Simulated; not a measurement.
Ideal-gas functions of `N[Si]([SiH3])Cl` radical at 500 K and 1 bar, from a frequency run at PBE0-D4/def2-TZVP.

Molar mass 110.67 g/mol, point group C1 (symmetry number 1), electronic degeneracy 2, moments of inertia 115.706, 239.575, 329.356 u Å². Harmonic wavenumbers (cm⁻¹, unscaled): 92, 106, 148, 174, 255, 370, 387, 490, 510, 533, 802, 842, 874, 930, 933, 1567, 2203, 2216, 2234, 3588, 3690.

Use S(trans) = R[1.5 ln M + 2.5 ln T − 1.1517]; rotational temperatures θ = 24.2544 K / I; S(rot) = R[ln(√π/σ · √(T³/θAθBθC)) + 1.5]; for each mode x = 1.438777 ν̃/T, S = R[x/(eˣ − 1) − ln(1 − e⁻ˣ)] and H = RT x/(eˣ − 1); 1 cm⁻¹ = 0.0119627 kJ/mol; R = 8.31446 J/(mol·K).

Q: By hand: the entropy, in J/(mol·K).

A: Translation 178.3. Rotation: θ = 0.2096, 0.1012, 0.0736 K, giving 121.6. Vibration, mode by mode: 19.39, 18.22, 15.47, 14.15, 11.07, 8.18, 7.84, 6.11, 5.83, 5.53, 2.99, 2.73, 2.54, 2.24, 2.22, 0.51, 0.11, 0.10, 0.10, 0.00, 0.00, in all 125.3. Electronic 5.8. Sum 431.0 J/(mol·K).

Q: By hand: H − E and G − E in kJ/mol, counted from the electronic energy.

A: Zero-point energy ½ × 22944 × 0.0119627 = 137.2; thermal vibration 31.6; translation, rotation and pV give 4 RT = 16.6. H − E = 185.4 kJ/mol, and G − E = 185.4 − 500 × 431.0/1000 = -30.1 kJ/mol.

Vibration gives 29 % of the entropy, 53.1 J/(mol·K) of it from the modes under 150 cm⁻¹: soft modes count most, and the harmonic formula is weakest for them. The sum counts one conformer and one mirror image; others add a mixing term.

Wall-clock times of runs on this molecule (9 atoms): PBE0-D4/def2-TZVP relaxation, 23 s; PBE0-D4/def2-TZVP vibrational analysis, 67 s. They ran on 4 threads of Intel Xeon 6975P-C. The hosts were shared with other jobs. The program was a development build.
